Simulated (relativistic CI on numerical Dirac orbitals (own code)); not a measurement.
Radial Dirac CI calculation of No VI: levels, rates and radial parameters.

Command:

```sh
python run_levels.py task.json out
```

Input:

```
atom No  Z=102  charge=5  electrons=97
nucleus A=259  rms_radius_fm=5.8989
hamiltonian dirac-coulomb  breit=on  qed=on  c_scale=1
orbitals kli  potential=per-configuration
slater_scale 0.85
correlation p86
mixing on
configurations
  [Rn] 5f11
  [Xe] 4f14 5d10 5f13 6s2 6p4
  [Xe] 4f14 5d10 5f12 6s2 6p5
  [Xe] 4f14 5d10 5f11 6s2 6p5 6d
  [Rn] 5f10 7s
  [Rn] 5f10 7p
  [Xe] 4f14 5d10 5f11 6s2 6p5 7s
  [Xe] 4f14 5d10 5f11 6s 6p6 6d
  [Rn] 5f10 6f
  [Xe] 4f14 5d10 5f13 6p6
  [Xe] 4f14 5d10 5f13 6s 6p5
  [Xe] 4f14 5d10 5f12 6s 6p6
  [Rn] 5f9 7s2
end
```

Hardware: one thread of Neoverse-V1, on a shared host. Rates were computed among at most 500 levels.

Problem. How large is the problem, and how long does it take?

Solution. 5960 determinants at the lowest M give 5960 levels; 125 SCF iterations in all; about 8.2 s of CPU and 0.28 GiB at the peak.
